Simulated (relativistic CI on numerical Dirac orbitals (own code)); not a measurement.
# One change at a time: Ra³²⁺

Base calculation: Dirac-Coulomb-Breit CI, orbitals from a KLI potential per configuration, QED by a radiative potential, unscaled Slater integrals.

Configuration list (outside the closed core [Ar] 3d10): 4s2.4p6.4d10.4f10, 4s2.4p6.4d10.4f9.5s, 4s2.4p6.4d9.4f11, 4s2.4p6.4d10.4f8.5s2, 4s2.4p6.4d8.4f12, 4s2.4p5.4d10.4f11, 4s.4p6.4d10.4f11, 4s2.4p4.4d10.4f12, 4s2.4p6.4d10.4f9.6s, 4p6.4d10.4f12, 4s.4p6.4d9.4f12, 4s.4p5.4d10.4f12. Levels of other configurations are missing.

Variants: (1) Breit term removed; (2) configuration mixing switched off. Shifts of the energy above 4s2.4p6.4d10.4f10 5I_8, in cm⁻¹, for the lowest level and the first level of each name with at least 55 % of one term (blank where a level changes its place among those of its configuration and J or its character, or is not in the variant):

```tsv
Level	Base	Δ(1)	Δ(2)
4s2.4p6.4d10.4f10 5I_8	0.0	0.0	0.0
4s2.4p6.4d10.4f10 5I_7	62411.6	+1649.4	-118.2
4s2.4p6.4d10.4f10 3L_9	120567.7	+3865.6	-1193.8
4s2.4p6.4d10.4f10 3M_10	140930.8	+5288.3	-2080.2
4s2.4p6.4d10.4f10 3P_0	156422.2	-2740.1	+7378.9
4s2.4p6.4d10.4f10 3P_1	175054.3	-372.7	+4983.7
4s2.4p6.4d10.4f10 5G_4	196480.5	+1981.2	+3932.1
4s2.4p6.4d10.4f10 3M_9	203244.8	+6784.2	-1835.7
```

At this charge energies of transitions that change n are usually good to better than 1 %, and those within a shell (Δn = 0) to a few per cent. Terms inside the open d or f shell come out 10 to 20 % too wide with unscaled integrals.

Ionisation energy from the two ground configurations alone: base 1259.31 eV. The NIST ASD value (theoretical) is 1250 eV.

LS names give the leading component of a level, which can be under half, so a name can repeat, a term be missing and a line seem to break the LS rules.

Run times: 3 timed runs behind this needed 1.8 to 2.3 s of wall time each, on one thread (processor not recorded).
